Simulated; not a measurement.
The numbers below are computed, except where a source is named.
Rn, 86 electrons, occupied as [Rn] (the NIST ground configuration).

Code: a radial shooting solver on a logarithmic mesh with Libxc functionals. Model: scalar-relativistic Kohn-Sham, BLYP, spin-polarised, spherical densities, finite nucleus; Fermi nuclear charge, rms radius 5.6915 fm.

Energy parts (eV):
| part | energy |
|---|---|
| total | -640787.77 |
| kinetic | 734270.73 |
| electron-nucleus | -1607185.94 |
| Hartree | 243570.99 |
| exchange-correlation | -11443.56 |

Orbitals (lengths in bohr, moments of r in powers of bohr):
| orbital | occ. | eigenvalue (eV) | <r> |
|---|---|---|---|
| 1s | 2 | -98560.44 | 0.01504 |
| 2s | 2 | -17949.56 | 0.06326 |
| 2p | 6 | -15227.82 | 0.05799 |
| 3s | 2 | -4401.965 | 0.1632 |
| 3p | 6 | -3631.968 | 0.1660 |
| 3d | 10 | -2892.279 | 0.1506 |
| 4s | 2 | -1048.920 | 0.3567 |
| 4p | 6 | -796.6997 | 0.3817 |
| 4d | 10 | -519.0654 | 0.3988 |
| 4f | 14 | -216.4438 | 0.4072 |
| 5s | 2 | -201.2545 | 0.7688 |
| 5p | 6 | -127.5584 | 0.8706 |
| 5d | 10 | -46.0520 | 1.077 |
| 6s | 2 | -21.7188 | 1.862 |
| 6p | 6 | -7.5435 | 2.489 |

The highest occupied level is 6p at -7.543 eV. Summed over all electrons, <r^2> = 76.71 bohr^2, which gives a Langevin (diamagnetic) susceptibility term of -60.8 x 10^-6 cm^3/mol. The density falls to 0.001 e/bohr^3 at r = 4.59 bohr. The electron density at the nucleus is 4.096e+06 e/bohr^3 (large components only). For comparison, the ionisation energy in NIST's Atomic Spectra Database is 10.749 eV (measured). In exact Kohn-Sham theory the highest level is minus the ionisation energy, but local and semilocal functionals leave it too shallow, through self-interaction and a potential that decays too fast; potentials with the right tail come closer.

Beside tabulated values, note that scalar-relativistic runs lack spin-orbit coupling.

Timing: the run behind this needed 0.34 s on one thread (processor not recorded).
